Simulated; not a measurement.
All-electron atom: Po+ in [Hg] 6p3 (the NIST ground configuration). Method: non-relativistic Kohn-Sham, PBEsol, spin-polarised, spherical densities, point nucleus; open shells are filled with parallel spins first (spin-orbit coupling, left out, can overturn this in heavy ions); relativity is left out, which matters for an element this heavy; computed with a radial shooting solver on a logarithmic mesh with Libxc functionals.

Unscreened Slater integrals over Kohn-Sham orbitals (hartree). They are taken over the spin-up orbitals.

| integral | value |
|---|---|
| F0(6p,6p) | 0.33885 |
| F2(6p,6p) | 0.18544 |
| F0(6p,6s) | 0.36399 |
| G1(6p,6s) | 0.24461 |
| F0(6p,5d) | 0.41920 |
| F2(6p,5d) | 0.12379 |
| G1(6p,5d) | 0.038651 |
| G3(6p,5d) | 0.035256 |
| F0(6p,5p) | 0.42706 |
| F2(6p,5p) | 0.10132 |
| G0(6p,5p) | 0.016774 |
| G2(6p,5p) | 0.022807 |
| F0(6s,6s) | 0.39782 |
| F0(6s,5d) | 0.48114 |
| G2(6s,5d) | 0.063897 |
| F0(6s,5p) | 0.49289 |
| G1(6s,5p) | 0.031646 |
| F0(5d,5d) | 0.77858 |
| F2(5d,5d) | 0.40976 |
| F4(5d,5d) | 0.27546 |
| F0(5d,5p) | 0.84541 |
| F2(5d,5p) | 0.44015 |
| G1(5d,5p) | 0.55252 |
| G3(5d,5p) | 0.34559 |
| F0(5p,5p) | 0.93517 |
| F2(5p,5p) | 0.50570 |

Derived for the open shells (J is the average intra-shell exchange parameter used in DFT+U). 6p: J = F2/5 = 0.03709 hartree.

Timing: the run behind this needed 0.33 s of wall time on one thread (processor not recorded).
